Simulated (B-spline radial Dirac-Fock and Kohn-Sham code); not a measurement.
Calculated with an atomic code on a B-spline grid, using Dirac-Fock energy differences between relaxed states, corrected for Breit and QED terms. Correlation energy is missing from these numbers.

**Question.** Identify the element and charge state from the binding energies below (tabulated ground configuration; the least bound level is included).

```csv
level,binding energy (eV)
K,165815.3
L1,39616.7
L2,38707.8
M1,15697.0
"M2,3",14048.2
```

**Answer.** Rf⁸⁸⁺: Z = 104 with 16 electrons, [Ne] 3s2 3p4. The hydrogen-like estimate √(E/Ry) = 110.4 for the K level lies 6.4 above Z (screening lowers it, relativity raises it); the outermost level, at 14048.2 eV, fixes the charge.

**Question.** Identify the element and charge state from the binding energies below (tabulated ground configuration; the least bound level is included).

```csv
level,binding energy (eV)
1s,155928.7
2s,38093.1
2p1/2,37294.6
2p3/2,31013.9
```

**Answer.** Md⁹¹⁺: Z = 101 with 10 electrons, [He] 2s2 2p6. The hydrogen-like estimate √(E/Ry) = 107.1 for the K level lies 6.1 above Z (screening lowers it, relativity raises it); the outermost level, at 31013.9 eV, fixes the charge.
